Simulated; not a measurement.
Bh16+, 91 electrons, occupied as [Rn] 5f3 6d2 (not the ground configuration).

Method: Dirac Kohn-Sham, PBE, spin-unpolarised, spherical densities, finite nucleus; open shells fill j = l - 1/2 first; Fermi nuclear charge, rms radius 5.97 fm (estimated from 0.836 A^(1/3) + 0.57 fm); computed with a radial shooting solver on a logarithmic mesh with Libxc functionals.

Energy parts (eV):
part                       energy
total                 -1134645.42
kinetic                1545248.11
electron-nucleus      -3039463.92
Hartree                 376543.40
exchange-correlation    -16973.01

Orbitals (lengths in bohr, moments of r in powers of bohr):
orbital  occ.  eigenvalue (eV)   <1/r>
1s1/2       2        -169621.2   166.1
2s1/2       2        -34014.20   43.78
2p1/2       2        -33072.20   44.11
2p3/2       4        -24684.16   27.21
3s1/2       2        -9274.918   15.53
3p1/2       2        -8822.433   15.52
3p3/2       4        -6815.403   11.02
3d3/2       4        -6106.464   10.92
3d5/2       6        -5744.365   10.19
4s1/2       2        -2846.303   6.649
4p1/2       2        -2629.155   6.560
4p3/2       4        -2065.857   5.026
4d3/2       4        -1726.423   4.859
4d5/2       6        -1630.984   4.598
4f5/2       6        -1185.745   4.381
4f7/2       8        -1158.084   4.283
5s1/2       2        -970.4431   3.095
5p1/2       2        -875.1971   2.997
5p3/2       4        -712.9694   2.423
5d3/2       4        -571.1655   2.244
5d5/2       6        -546.0167   2.146
5f5/2       3        -376.0166   1.860
5f7/2       0        -370.1512   1.827
6s1/2       2        -402.8696   1.536
6p1/2       2        -364.3754   1.461
6p3/2       4        -315.9705   1.235
6d3/2       2        -260.6474   1.113
6d5/2       0        -253.3746   1.077
6f5/2       0        -190.7658  0.9094
6f7/2       0        -189.0892  0.8992
7s1/2       0        -216.8124  0.8709
7p1/2       0        -199.8322  0.8292
7p3/2       0        -180.6383  0.7330
7d3/2       0        -155.1145  0.6702
7d5/2       0        -151.9695  0.6550

The highest occupied level is 6d3/2 at -260.65 eV. The configuration is held as typed, so some empty levels lie below it. The electron density at the nucleus is 2.245e+07 e/bohr^3. The density falls to 0.001 e/bohr^3 at r = 2.33 bohr. Summed over all electrons, <r^2> = 24.09 bohr^2, which gives a Langevin (diamagnetic) susceptibility term of -19.1 x 10^-6 cm^3/mol.

Run time: the run behind this took 0.28 s (wall time) on one thread (processor not recorded).
